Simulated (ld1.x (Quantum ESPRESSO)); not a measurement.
## Ni: ultrasoft pseudisation with LDA (PZ), scalar-relativistic reference atom.

```
Element                 : Ni (Z = 28)
Generator               : ld1.x (Quantum ESPRESSO) 7.5
Type                    : ultrasoft
Functional              : LDA (PZ)
Relativity              : scalar-relativistic
Frozen core             : [Ne]
Valence charge          : 18
Reference configuration : 3s2 3p6 3d8 4s2 4p0
Partial waves           : 3s (bound): rcut 1.20, rcutus 1.45 bohr; 4s (bound): rcut 1.20, rcutus 1.45 bohr; 3p (bound): rcut 1.25, rcutus 1.35 bohr; 4p (bound, empty): rcut 1.25, rcutus 1.35 bohr; 3d (bound): rcut 1.50, rcutus 1.70 bohr; 3d channel at -0.35 Ry: rcut 1.50, rcutus 1.70 bohr
Local potential         : all-electron potential smoothed inside 1.45 bohr (lloc = -1)
Core correction         : a·sin(br)/r model core, default radius (core density twice the valence density)
Augmentation charge     : PSQ, inside the norm-conserving radii
```

All-electron outer shells of the reference configuration (LDA (PZ), scalar-relativistic, ld1.x):

```json
{"shell": "2s", "level (eV)": "-979.84", "outermost node (bohr)": "0.07", "outermost maximum (bohr)": "0.21"}
{"shell": "2p", "level (eV)": "-844.17", "outermost node (bohr)": "–", "outermost maximum (bohr)": "0.16"}
{"shell": "3s", "level (eV)": "-110.50", "outermost node (bohr)": "0.30", "outermost maximum (bohr)": "0.64"}
{"shell": "3p", "level (eV)": "-71.26", "outermost node (bohr)": "0.27", "outermost maximum (bohr)": "0.65"}
{"shell": "3d", "level (eV)": "-9.14", "outermost node (bohr)": "–", "outermost maximum (bohr)": "0.63"}
{"shell": "4s", "level (eV)": "-5.87", "outermost node (bohr)": "0.92", "outermost maximum (bohr)": "2.21"}
{"shell": "4p", "level (eV)": "-1.34", "outermost node (bohr)": "1.00", "outermost maximum (bohr)": "3.14"}
```

Results:

```
Largest excitation error                  : +339 meV (all-electron minus pseudo) for 3s2 3p5 3d8 4s2 4p0, out of 7 test configurations
Lowest eigenvalue of the overlap operator : -5.87 (s channel); it is negative, so in a basis up to 400 Ry S is not positive definite and the file is unfit for use
Density cutoff estimated by the generator : 212 Ry
```

The ghost test of this file was not conclusive. Its overlap operator is not positive definite in a basis up to 400 Ry (lowest eigenvalue s -5.87), so the file is unfit for use: the generalised eigenproblem breaks down once the basis is large enough, and its test numbers describe a broken file.

Generation and tests took about 4.2 s on one core of a shared server CPU.
